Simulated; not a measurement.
Results of a calculation; reference values are marked as such.
Po3+, 81 electrons, occupied as [Xe] 4f14 5d9.75 6s2 6p1 5f0.25 (fractional occupations, a model configuration).

Level of theory: Dirac Kohn-Sham, PBEsol, spin-unpolarised, spherical densities, finite nucleus; open shells fill j = l - 1/2 first; Fermi nuclear charge, rms radius 5.5628 fm (a radial shooting solver on a logarithmic mesh with Libxc functionals).

Energy parts (eV):
part                       energy
total                  -604970.06
kinetic                 709799.29
electron-nucleus      -1533342.89
Hartree                 229461.59
exchange-correlation    -10888.06

Orbitals (lengths in bohr, moments of r in powers of bohr; r(90%) holds 90 % of the orbital's charge):
orbital	occ.	eigenvalue (eV)	<r>	r(90%)
1s1/2	2	-93034.93	0.01555	0.0285
2s1/2	2	-16803.07	0.06470	0.102
2p1/2	2	-16162.80	0.05292	0.0887
2p3/2	4	-13707.99	0.06209	0.101
3s1/2	2	-4100.889	0.1682	0.248
3p1/2	2	-3809.033	0.1587	0.240
3p3/2	4	-3257.569	0.1754	0.263
3d3/2	4	-2777.179	0.1521	0.237
3d5/2	6	-2660.669	0.1571	0.243
4s1/2	2	-976.9429	0.3701	0.531
4p1/2	2	-849.1052	0.3704	0.538
4p3/2	4	-712.1849	0.4054	0.587
4d3/2	4	-503.6892	0.4080	0.607
4d5/2	6	-478.1316	0.4190	0.623
4f5/2	6	-206.8567	0.4260	0.672
5s1/2	2	-201.8549	0.8094	1.15
4f7/2	8	-200.8748	0.4320	0.681
5p1/2	2	-156.6827	0.8579	1.23
5p3/2	4	-129.3545	0.9447	1.36
5d3/2	4	-65.3269	1.138	1.69
5d5/2	5.75	-61.7952	1.175	1.75
6s1/2	2	-44.3086	1.916	2.73
6p1/2	1	-33.2762	2.185	3.14
6p3/2	0	-29.5048	2.402	3.44
5f5/2	0.25	-12.4132	3.105	4.98
5f7/2	0	-12.3363	3.143	5.03

The highest occupied level is 5f5/2 at -12.413 eV. The configuration is held as typed, so some empty levels lie below it. The electron density at the nucleus is 3.212e+06 e/bohr^3. Summed over all electrons, <r^2> = 45.64 bohr^2, which gives a Langevin (diamagnetic) susceptibility term of -36.2 x 10^-6 cm^3/mol.

The calculation behind this took 0.18 s (wall time) on one thread (processor not recorded).
